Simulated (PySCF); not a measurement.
Cu (SMILES [Cu+]), charge +1, singlet.

PySCF was given this input:
```python
from pyscf import gto, scf, dft, tdscf

mol = gto.Mole()
mol.atom = '''
    Cu    0.000000    0.000000    0.000000
'''
mol.basis = 'def2-svp'
mol.charge = 1
mol.spin = 0
mol.verbose = 3
mol.build()

mf = dft.RKS(mol)
mf.xc = 'bhandhlyp'
mf.kernel()
td = mf.TDDFT()
td.nstates = 10
td.kernel()
td.analyze()
```

### Question
What is the computed excitation energies found (BHANDHLYP/def2-SVP, TDDFT in PySCF)?

### Answer
3.60, 3.60, 3.60, 3.60, 3.60, 9.13, 9.13, 9.13, 9.13, 9.13 eV (singlet states)

### Question
What is the computed HOMO energy (BHANDHLYP/def2-SVP, TDDFT)?

### Answer
-17.66 eV

### Question
Estimate the number of basis functions that BHANDHLYP/def2-SVP, TDDFT returns for this input.

### Answer
31
